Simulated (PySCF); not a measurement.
Here is a job for PySCF.
```python
from pyscf import gto, scf
from pyscf.prop import polarizability

mol = gto.M(
    atom='''
F    -1.227363   -0.161512    1.462077
Si   -0.529436    0.115254    0.045063
Cl   -0.744316    2.070246   -0.329143
Cl   -1.496997   -1.007346   -1.300967
Se    1.601994   -0.529332    0.435550
H     2.092905   -0.231949   -0.886420
''',
    basis='6-31g',
    charge=0,
    spin=0,
    verbose=4,
)

mf = scf.RHF(mol)
mf.kernel()
alpha = mf.Polarizability().polarizability()[2, 2]
print('alpha_zz =', alpha)
```

Problem. What does this run give for the HOMO energy, total energy, nuclear repulsion energy, Mulliken (on the basis functions themselves) charges in atom order?

Solution. 
The HOMO energy comes out as -10.98 eV, the total energy is -3707.3926 Eh and the nuclear repulsion energy comes out as 625.9880 Eh. The Mulliken (on the basis functions themselves) charges in atom order is F1 -0.54, Si2 1.11, Cl3 -0.27, Cl4 -0.27, Se5 -0.01, H6 -0.02.
